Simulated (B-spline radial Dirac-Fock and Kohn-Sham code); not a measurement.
## Photoemission from Ra²⁺ at Mg Kα (1253.6 eV), detector at θ = 30°, φ = 0°

System: radium as Ra²⁺, configuration [Xe] 4f14 5d10 6s2 6p6. Calculated with a radial B-spline solver, using Dirac-Hartree-Slater photoionisation with a Latter tail; cross sections with all multipoles, angular parameters from the dipole term and its interference with E2. Thresholds are orbital energies of the model. For linearly polarised light dσ/dΩ = σ/(4π) [1 + β P₂(cos θ) + (δ + γ cos²θ) sin θ cos φ], with θ from the polarisation vector and φ the angle between the beam and the projection of the electron momentum on the plane normal to the polarisation. The dipole factor is 1 + βP₂ and the non-dipole term is the rest of the bracket. Open shells are filled statistically over j.

```csv
subshell,threshold (eV),σ (kb),β,γ,δ,dipole factor,non-dipole term,dσ/dΩ (kb/sr)
4s,1203.0,31.7,1.54,0.88,0.008,1.963,+0.333,5.78
4p1/2,1061.9,28.0,0.33,0.05,0.178,1.208,+0.108,2.93
4p3/2,880.1,121,0.76,0.28,0.086,1.473,+0.149,15.6
4d3/2,649.6,174,0.58,0.19,0.057,1.361,+0.098,20.2
4d5/2,615.5,266,0.86,0.18,0.039,1.540,+0.087,34.4
4f5/2,312.2,354,0.90,0.03,0.051,1.563,+0.038,45.1
4f7/2,303.6,453,0.92,0.04,0.052,1.575,+0.041,58.2
5s,266.5,11.7,1.71,0.60,0.001,2.070,+0.227,2.13
5p1/2,213.2,10.4,1.36,0.54,0.004,1.853,+0.205,1.71
5p3/2,172.5,32.8,1.31,0.32,0.006,1.820,+0.122,5.07
5d3/2,93.98,33.2,1.04,0.08,0.000,1.650,+0.030,4.44
5d5/2,88.07,48.9,1.24,0.05,0.001,1.774,+0.018,6.98
6s,52.13,2.44,1.74,0.55,0.000,2.086,+0.208,0.445
6p1/2,37.40,1.85,1.45,0.50,-0.003,1.904,+0.186,0.308
6p3/2,31.03,5.19,1.37,0.29,0.001,1.857,+0.110,0.813
```
